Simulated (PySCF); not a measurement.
Ranking problems on computed properties.

Species are written as SMILES; each is one conformer at its optimised geometry, gas phase, non-relativistic unless stated; the electronic structure was computed with PySCF and density fitting.

Dipoles, sizes and rotational constants follow the conformer. The torsions of the flexible species, by atom-mapped SMILES:
- `[CH2:1]=[CH:2][O:3][Si@H:4]([CH3:5])[OH:6]`: C1–C2–O3–Si4 -4°, C2–O3–Si4–C5 -66°, H–O6–Si4–O3 169°
- `[CH2:1]=[C:2]([Cl:3])[CH2:4][O:5][C:6](=[O:7])[O:8][CH3:9]`: C1–C2–C4–O5 0°, C2–C4–O5–C6 180°, C4–O5–C6–O7 0°, O5–C6–O8–C9 180°
- `[CH2:1]=[C:2]([Cl:3])/[N:4]=[CH:5]\[CH3:6]`: C1–C2–N4–C5 -149°
- `[CH:1]#[C:2][SiH2:3][SH:4]`: H–S4–Si3–C2 -59°
- `[CH3:1][P@H:2](=[S:3])[CH2:4][C:5]([F:6])([F:7])[F:8]`: C1–P2–C4–C5 -47°, P2–C4–C5–F6 -42°
- `[CH3:1][SiH2:2][O:3][C:4]([CH3:5])=[O:6]`: C1–Si2–O3–C4 -65°, Si2–O3–C4–C5 180°
- `[H]/[N:4]=[CH:3]\[C:2]([CH3:1])=[CH:5]\[Cl:6]`: C1–C2–C3–N4 0°
- `[N:1]#[C:2][SiH2:3][SiH2:4][C@H:5]([F:6])[SiH3:7]`: C2–Si3–Si4–C5 90°, Si3–Si4–C5–F6 54°
- `[CH3:1][PH2+:2][c:3]1[cH:4][cH:5][cH:6][s:7]1`: C1–P2–C3–C4 -148°
- `[CH3:1][PH2+:2][c:3]1[cH:4][cH:5][s:6][cH:7]1`: C1–P2–C3–C4 180°
- `[SiH3:1]/[CH:2]=[P:3]/[N:4]([SiH3:5])[SiH3:6]`: C2–P3–N4–Si5 -164°
- `[CH3:1][O:2][C@H:3]1[O:4][CH2:5][SiH2:6]1`: C1–O2–C3–O4 64°

Question: Rank by lowest singlet excitation, highest first (TDDFT PBE0/def2-SVPD at GFN2-xTB geometries).
A. `C=CO[Si@H](C)O`
B. `C=C(Cl)/N=C\C`
C. `C=C(Cl)COC(=O)OC`
D. `C#C[SiH2]S`
E. `FC1(Cl)C=C1`

Answer: C (6.64 eV), A (6.35 eV), E (5.68 eV), D (5.51 eV), B (4.12 eV).

Question: Give the two extremes of that set as wavelengths.

Answer: `C=C(Cl)/N=C\C`: 301 nm; `C=C(Cl)COC(=O)OC`: 187 nm.

Question: Rank by dipole moment, highest first (CAM-B3LYP/def2-SVPD at GFN2-xTB geometries).
A. `[H]/N=C\C(C)=C\Cl`
B. `O(C(=O)C)[SiH2]C`
C. `CC1=CC=C(F)[P@@H]1=S`
D. `C[P@H](=S)CC(F)(F)F`
E. `F[C@@H]([SiH2][SiH2]C#N)[SiH3]`

Answer: C (4.83 D), E (3.31 D), D (2.29 D), B (1.78 D), A (1.42 D).

Question: Rank by static isotropic polarisability, highest first (PBE0/def2-SVPD at GFN2-xTB geometries).
A. `C#C[SiH2]S`
B. `FC1(Cl)C=C1`
C. `C[PH2+]c1cccs1`
D. `[SiH3]C=C=S`
E. `C=C(Cl)COC(=O)OC`

Answer: C (92.0 au), E (86.1 au), D (76.3 au), A (69.7 au), B (46.9 au).

Question: Give the two extremes of that set as polarisability volumes in Å³.

Answer: `FC1(Cl)C=C1`: 6.95 Å³; `C[PH2+]c1cccs1`: 13.63 Å³.

Question: Rank by HOMO–LUMO gap, lowest first (PBE0/def2-SVPD at GFN2-xTB geometries).
A. `FC1(Cl)C=C1`
B. `C#C[SiH2]S`
C. `C[PH2+]c1ccsc1`
D. `[SiH3]C=C=S`
E. `C=C(Cl)/N=C\C`
F. `C[PH2+]c1cccs1`

Answer: D (4.57 eV), E (5.31 eV), F (5.91 eV), C (6.19 eV), B (6.76 eV), A (7.28 eV).

Question: Rank by HOMO energy, lowest first (PBE0/def2-SVPD at GFN2-xTB geometries).
A. `C[PH2+]c1cccs1`
B. `[SiH3]C=C=S`
C. `C=CO[Si@H](C)O`
D. `C=C(Cl)COC(=O)OC`
E. `C[PH2+]c1ccsc1`
F. `C#C[SiH2]S`
G. `FC1(Cl)C=C1`

Answer: A (-11.58 eV), E (-11.44 eV), G (-8.24 eV), D (-7.65 eV), F (-7.46 eV), C (-6.96 eV), B (-6.70 eV).

Question: Give the two extremes of that set in hartree.

Answer: `C[PH2+]c1cccs1`: -0.425 Eh; `[SiH3]C=C=S`: -0.246 Eh.

Question: Rank by smallest rotational constant, lowest first (GFN2-xTB).
A. `[SiH3]N(/P=C/[SiH3])[SiH3]`
B. `FC1(Cl)C=C1`
C. `CO[C@H]1OC[SiH2]1`
D. `C=C(Cl)COC(=O)OC`
E. `[SiH2](S)C#C`
F. `C[SiH2]OC(C)=O`
G. `c1ccsc1[PH2+]C`
H. `[H]/N=C\C(C)=C\Cl`

Answer: D (0.484 GHz), A (0.602 GHz), G (1.005 GHz), H (1.222 GHz), F (1.540 GHz), C (1.774 GHz), E (1.975 GHz), B (2.780 GHz).

Question: By how much do the two ends of that ranking differ?

Answer: By 2.296 GHz, between `FC1(Cl)C=C1` and `C=C(Cl)COC(=O)OC`.

Timing: 15 timed runs behind this (inputs of 7 to 16 atoms) needed 6.2 s to 1.7 min of wall time each (median 49 s), on one thread of various Arm Neoverse and Intel Xeon processors (where recorded). Among them: TDDFT PBE0/def2-SVPD (8 runs, 7 to 16 atoms), 6.2 s to 1.7 min each; TDDFT CAM-B3LYP/def2-SVPD (6 runs, 12 to 16 atoms), 21 to 99 s each. The times give a sense of scale, and aren't a controlled comparison. Some hosts were shared with other jobs, which can slow a run.
